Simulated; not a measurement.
Exchange energies: the exact (Fock) value of the Kohn-Sham orbitals and density-functional approximations, as 100 (|E| - |E exact|)/|E exact|, negative where the magnitude is too small. Species: Ru3+ [Kr] 4d5; Rf2+ [Rn] 5f14 7s2; Mn+ [Ar] 3d5 4s1; Au+ [Xe] 4f14 5d10. Method: non-relativistic Kohn-Sham, PBE, spin-polarised, spherical densities, point nucleus; computed with a radial shooting solver on a logarithmic mesh with Libxc functionals. Every spin shell is full or empty, so the densities are truly spherical. Functionals are evaluated on that one density, not self-consistently.

| functional | Ru3+ | Rf2+ | Mn+ | Au+ |
|---|---|---|---|---|
| exact (hartree) | -128.350 | -527.453 | -50.7862 | -337.972 |
| LDA | -5.18 | -3.35 | -6.44 | -3.80 |
| B88 | 0.00 | +0.08 | +0.22 | +0.09 |
| revPBE | -0.31 | -0.24 | -0.01 | -0.23 |
| RPBE | -0.25 | -0.21 | +0.09 | -0.20 |
| PW86 | -0.16 | -0.45 | +0.45 | -0.36 |
| WC | -0.95 | -0.53 | -1.05 | -0.60 |
| SOGGA | -2.43 | -1.59 | -2.81 | -1.79 |
| EV93 | -0.22 | -0.54 | +0.65 | -0.48 |
| SCAN | +0.18 | 0.00 | +0.40 | +0.07 |
| MS2 | -0.56 | -0.66 | -0.04 | -0.64 |
| Tao-Mo | -0.80 | -0.80 | -0.27 | -0.81 |
| MVS | +0.04 | +0.04 | +0.03 | +0.10 |

Time and hardware: 4 timed runs behind this needed 0.15 to 0.34 s of wall time each, on one thread of Arm Neoverse V2. The hosts were shared with other jobs.
